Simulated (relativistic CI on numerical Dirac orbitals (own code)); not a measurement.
**Line list: Electric-dipole lines, Hs LXXIV**

Method of calculation: Dirac-Coulomb-Breit CI, orbitals from a KLI potential per configuration, a model potential for QED, unscaled Slater integrals (own radial code, finite nucleus).

Configurations in the expansion (outside the closed core [Ar] 3d10): 4s2.4p5, 4s2.4p4.4d, 4s.4p6, 4s2.4p4.4f, 4s.4p5.4d, 4s.4p5.4f, 4s2.4p3.4d.4f, 4s.4p4.4d2, 4p6.4d, 4p6.4f, 4p5.4d2, 4p4.4d3, 4p4.4d2.4f. Double excitations out of closed p, d and f shells are left out; levels of such configurations are missing from the list, as are those of other unlisted configurations, and high levels can miss mixing partners.

| λ vac (nm) | Lower | Upper | A (s⁻¹) | log gf | S velocity/length |
| --- | --- | --- | --- | --- | --- |
| 1.1579 | 4s2.4p5 2P°_3/2 [1] | 4s2.4p4.4d 2P_1/2 [48] | 4.19e+13 | 0.23 | 0.92 |
| 1.1612 | 4s2.4p5 2P°_3/2 [1] | 4s2.4p4.4d 2P_3/2 [47] | 2.73e+13 | 0.34 | 0.90 |
| 1.1637 | 4s2.4p5 2P°_3/2 [1] | 4s2.4p4.4d 2D_5/2 [46] | 2.62e+13 | 0.50 | 0.93 |
| 1.2282 | 4s2.4p4.4d 2F_7/2 [7] | 4s.4p5.4d 2D°_5/2 [128] | 6.82e+12 | -0.03 | 1.03 |
| 1.2358 | 4s2.4p4.4d 4D_3/2 [2] | 4s.4p5.4d 2P°_1/2 [120] | 1.77e+13 | -0.09 | 1.04 |
| 1.2375 | 4s2.4p4.4d 2F_7/2 [7] | 4s.4p5.4d 2F°_7/2 [127] | 7.52e+12 | 0.14 | 1.06 |
| 1.2396 | 4s2.4p4.4d 4D_5/2 [3] | 4s.4p5.4d 2D°_3/2 [122] | 1.80e+13 | 0.22 | 1.04 |
| 1.2397 | 4s2.4p4.4d 4F_9/2 [8] | 4s.4p5.4d 2F°_7/2 [127] | 1.91e+13 | 0.55 | 1.04 |
| 1.2441 | 4s2.4p4.4d 4P_1/2 [4] | 4s.4p5.4d 2P°_1/2 [120] | 1.68e+13 | -0.11 | 1.05 |
| 1.2444 | 4s2.4p4.4d 2F_7/2 [5] | 4s.4p5.4d 2F°_5/2 [121] | 2.48e+13 | 0.54 | 1.04 |
| 1.2574 | 4s2.4p4.4d 2D_5/2 [12] | 4s.4p5.4d 2P°_3/2 [130] | 2.39e+13 | 0.35 | 1.06 |
| 1.2589 | 4s2.4p4.4d 2D_5/2 [10] | 4s.4p5.4d 2D°_5/2 [128] | 2.07e+13 | 0.47 | 1.08 |
| 1.2624 | 4s2.4p4.4d 2D_3/2 [6] | 4s.4p5.4d 2D°_3/2 [122] | 1.55e+13 | 0.17 | 1.08 |
| 1.2640 | 4s2.4p4.4d 2P_1/2 [9] | 4s.4p5.4d 2D°_3/2 [126] | 1.33e+13 | 0.10 | 1.05 |
| 1.2649 | 4s2.4p4.4d 2F_7/2 [7] | 4s.4p5.4d 4D°_7/2 [125] | 6.03e+12 | 0.06 | 1.06 |
| 1.2650 | 4s2.4p4.4d 2D_3/2 [6] | 4s.4p5.4d 2F°_5/2 [121] | 9.89e+12 | 0.15 | 1.07 |
| 1.2670 | 4s2.4p4.4d 4D_3/2 [2] | 4s.4p5.4d 4D°_5/2 [112] | 4.78e+12 | -0.16 | 1.05 |
| 1.2672 | 4s2.4p4.4d 4F_9/2 [8] | 4s.4p5.4d 4D°_7/2 [125] | 5.80e+12 | 0.05 | 1.06 |
| 1.2699 | 4s2.4p4.4d 2F_7/2 [7] | 4s.4p5.4d 2D°_5/2 [124] | 1.44e+13 | 0.32 | 1.07 |
| 1.2738 | 4s2.4p4.4d 4D_3/2 [2] | 4s.4p5.4d 4P°_3/2 [106] | 6.41e+12 | -0.20 | 1.05 |
| 1.2752 | 4s2.4p4.4d 4D_5/2 [3] | 4s.4p5.4d 4D°_5/2 [112] | 1.17e+13 | 0.23 | 1.06 |
| 1.2757 | 4s2.4p4.4d 2F_7/2 [5] | 4s.4p5.4d 2F°_7/2 [113] | 1.39e+13 | 0.43 | 1.09 |
| 1.2850 | 4s2.4p5 2P°_3/2 [1] | 4s.4p6 2S_1/2 [26] | 1.60e+13 | -0.10 | 1.06 |
| 1.2885 | 4s2.4p4.4d 4F_9/2 [8] | 4s.4p5.4d 4F°_9/2 [123] | 1.28e+13 | 0.50 | 1.09 |
| 1.2908 | 4s2.4p4.4d 2D_5/2 [12] | 4s.4p5.4d 2F°_7/2 [127] | 7.77e+12 | 0.19 | 1.11 |
| 2.6286 | 4s2.4p4.4d 4D_3/2 [2] | 4s2.4p4.4f 2F°_5/2 [14] | 8.99e+11 | -0.25 | 1.12 |
| 2.6286 | 4s2.4p4.4d 2D_3/2 [6] | 4s2.4p4.4f 2F°_5/2 [19] | 1.47e+12 | -0.04 | 1.15 |
| 2.6292 | 4s2.4p4.4d 4D_5/2 [3] | 4s2.4p4.4f 4F°_7/2 [16] | 1.21e+12 | 0.00 | 1.17 |
| 2.6325 | 4s2.4p4.4d 2F_7/2 [5] | 4s2.4p4.4f 2G°_9/2 [17] | 1.64e+12 | 0.23 | 1.21 |
| 2.7125 | 4s2.4p4.4f 2F°_7/2 [23] | 4s2.4p3.4d.4f 2G_9/2 [115] | 2.39e+12 | 0.42 | 0.77 |
| 2.7163 | 4s2.4p5 2P°_3/2 [1] | 4s2.4p4.4d 2D_5/2 [12] | 4.24e+12 | 0.45 | 0.85 |
| 2.7192 | 4s2.4p4.4f 2G°_9/2 [17] | 4s2.4p3.4d.4f 2H_11/2 [88] | 3.47e+12 | 0.66 | 0.80 |
| 2.7229 | 4s2.4p4.4f 2F°_5/2 [14] | 4s2.4p3.4d.4f 2F_5/2 [82] | 2.00e+12 | 0.12 | 0.78 |
| 2.7262 | 4s2.4p4.4f 2G°_9/2 [20] | 4s2.4p3.4d.4f 4G_11/2 [107] | 1.63e+12 | 0.34 | 0.81 |
| 2.7346 | 4s2.4p4.4f 4G°_11/2 [21] | 4s2.4p3.4d.4f 4G_11/2 [107] | 1.27e+12 | 0.23 | 0.78 |
| 2.7411 | 4s2.4p4.4f 4F°_7/2 [16] | 4s2.4p3.4d.4f 2G_9/2 [85] | 2.72e+12 | 0.49 | 0.80 |
| 2.7513 | 4s2.4p4.4f 4G°_11/2 [21] | 4s2.4p3.4d.4f 4H_13/2 [105] | 2.79e+12 | 0.65 | 0.81 |
| 2.7543 | 4s2.4p5 2P°_3/2 [1] | 4s2.4p4.4d 2P_3/2 [11] | 3.06e+12 | 0.14 | 0.76 |
| 2.7592 | 4s2.4p4.4f 4F°_7/2 [16] | 4s2.4p3.4d.4f 2G_7/2 [83] | 1.53e+12 | 0.15 | 0.79 |
| 2.7697 | 4s2.4p4.4f 2F°_5/2 [19] | 4s2.4p3.4d.4f 2G_7/2 [93] | 2.07e+12 | 0.28 | 0.80 |
| 2.8408 | 4s2.4p4.4f 2F°_7/2 [25] | 4s2.4p3.4d.4f 2G_9/2 [111] | 1.94e+12 | 0.37 | 0.84 |
| 2.8673 | 4s2.4p4.4f 2G°_9/2 [20] | 4s2.4p3.4d.4f 4G_11/2 [96] | 1.25e+12 | 0.27 | 0.85 |
| 3.2761 | 4s2.4p4.4d 2F_7/2 [7] | 4s2.4p4.4f 2G°_9/2 [20] | 7.95e+11 | 0.11 | 1.19 |
| 3.2795 | 4s2.4p4.4d 4F_9/2 [8] | 4s2.4p4.4f 4G°_11/2 [21] | 9.31e+11 | 0.26 | 1.23 |
| 3.2885 | 4s2.4p4.4d 2D_5/2 [10] | 4s2.4p4.4f 2F°_7/2 [25] | 7.91e+11 | 0.01 | 1.19 |

Terms are leading LS components. Brackets give the number of a level in order of energy, since labels repeat. The list gives strong lines, with weight on those to low levels, among the lowest 200 of 2132 levels, so that lines to higher ones, which can be the strongest, are missing. Levels whose partners in the same complex of configurations lie outside the list can be far off, and so can their lines. Rates are taken at the computed energies, electric ones in the length gauge. A velocity-to-length ratio far from 1 marks an uncertain rate.

At this charge energies of transitions that change n are usually good to better than 1 %, and those within a shell (Δn = 0) to a few per cent.

LS names give the leading component of a level, which can be under half, so a name can repeat, a term be missing and a line seem to break the LS rules.

Cost: the calculation behind this took 2.1 s of wall time on one thread of AMD EPYC 7R43 (Zen 3). The host was shared with other jobs, which can slow a run.
